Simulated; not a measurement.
A nudged elastic band was laid between two geometries of CH$_{4}$Cl$_{2}$Si (8 atoms, charge 0, multiplicity 1).

Method: RKS PBE-D4/def2-SVP.

```
movable images  : 4
climbing image  : no
spring          : 5.0 eV/Å²
optimiser       : quadratic models (default)
start path      : through a guess of the saddle point
force threshold : 0.03 eV/Å
iteration limit : 60
end points      : relaxed
```

Initial state:

```xyz
8
Properties=species:S:1:pos:R:3
Si 0.077 0.017 0.220
H -0.231 -0.161 1.674
Cl 2.137 0.217 0.030
C -0.765 1.498 -0.545
H -1.866 1.385 -0.489
H -0.473 2.425 -0.010
H -0.473 1.598 -1.609
Cl -0.529 -1.707 -0.771
```

Final state:

```xyz
8
Properties=species:S:1:pos:R:3
Si -0.657 -0.112 0.437
H 1.106 -0.117 1.353
Cl 2.258 0.293 0.720
C -0.919 1.466 -0.589
H -2.000 1.553 -0.840
H -0.619 2.366 -0.014
H -0.358 1.432 -1.546
Cl -0.935 -1.608 -1.022
```

What changes between the two ends?

Bonds broken: Si1–H2, Si1–Cl3. Bonds formed: H2–Cl3. CH4Cl2Si becomes CH3ClSi + ClH.

What energy profile does the band end with?

The run converged. The highest image is number 5 of 0 to 5, 61.4 kcal/mol above the first end and 0.0 kcal/mol above the last; the last end lies 61.4 kcal/mol above the first. The highest image is an end point: on this band no image between the ends rises above it. The orbitals stay closed-shell, which can raise the energy where a bond breaks towards radicals; this wasn't checked here.

```tsv
image	path coordinate (Å)	energy (kcal/mol)	Si1–H2 (Å)	Si1–Cl3 (Å)	H2–Cl3 (Å)
0	0.00	0.0	1.50	2.08	2.91
1	0.42	2.6	1.49	2.09	2.73
2	0.83	16.4	1.48	2.15	2.35
3	1.25	44.4	1.50	2.37	1.97
4	1.66	61.0	1.64	2.65	1.63
5	2.08	61.4	1.99	2.96	1.38
```

The run took 47 s on 2 threads of Arm Neoverse V2 (shared host), peak memory 0.13 GiB.
